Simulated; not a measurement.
Minus the highest occupied eigenvalue (eV) across the periodic table, neutral atoms in their NIST ground configurations, period by period with the f blocks last; some elements are not shown. Method: scalar-relativistic Kohn-Sham, PBE, spin-polarised, spherical densities, finite nucleus; open shells are filled with parallel spins first (spin-orbit coupling, left out, can overturn this in heavy ions); Fermi nuclear charge, rms radius of each element as measured or else 0.836 A^(1/3) + 0.57 fm; computed with a radial shooting solver on a logarithmic mesh with Libxc functionals.

He 15.764
Li 3.228  Be 5.610  B 4.019  C 6.095  N 8.299  O 7.186  F 10.225  Ne 13.334
Mg 4.705  Al 3.010  Si 4.621  P 6.283  S 5.977  Cl 8.119  Ar 10.270
K 2.543  Ca 3.766  Sc 3.512  Ti 4.174  V 4.283  Cr 3.723  Mn 4.464  Fe 4.851  Co 5.175  Ni 5.462  Cu 4.894  Zn 5.979  Ga 2.870  Ge 4.415  As 5.920  Se 5.605  Br 7.452  Kr 9.247
Rb 2.436  Sr 3.526  Zr 4.047  Nb 3.713  Mo 4.571  Tc 4.242  Ru 3.839  Rh 4.762  Pd 4.048  Ag 4.734  Cd 5.659  In 2.779  Sn 4.157  Sb 5.467  Te 5.199  I 6.749  Xe 8.235
Cs 2.267  Ba 3.230  Lu 1.951  Hf 3.095  Ta 4.207  W 4.759  Re 4.806  Os 4.792  Ir 5.806  Pt 5.622  Au 6.076  Hg 6.811  Tl 2.615  Pb 3.939  Bi 5.181  Po 4.921  At 6.354  Rn 7.717
Fr 2.354  Ra 3.280  Lr 2.120  Rf 2.505  Db 3.458  Sg 4.385  Bh 5.297  Hs 3.865
La 3.306  Ce 3.326  Pr 1.846  Nd 2.556  Pm 3.158  Sm 3.433  Eu 3.458  Gd 2.955  Tb 0.896  Dy 1.452  Ho 1.930  Er 2.345  Tm 2.706  Yb 3.021
Ac 2.446  Th 3.458  Pa 2.689  U 2.688  Np 2.655  Pu 2.959  Am 3.579  Cm 2.458  Bk 1.988  Cf 2.839  Es 3.643  Fm 3.994  Md 4.055  No 4.115

Timing: 105 timed runs behind this needed 0.08 to 5.2 s of wall time each (median 0.32 s), on one thread (processor not recorded).
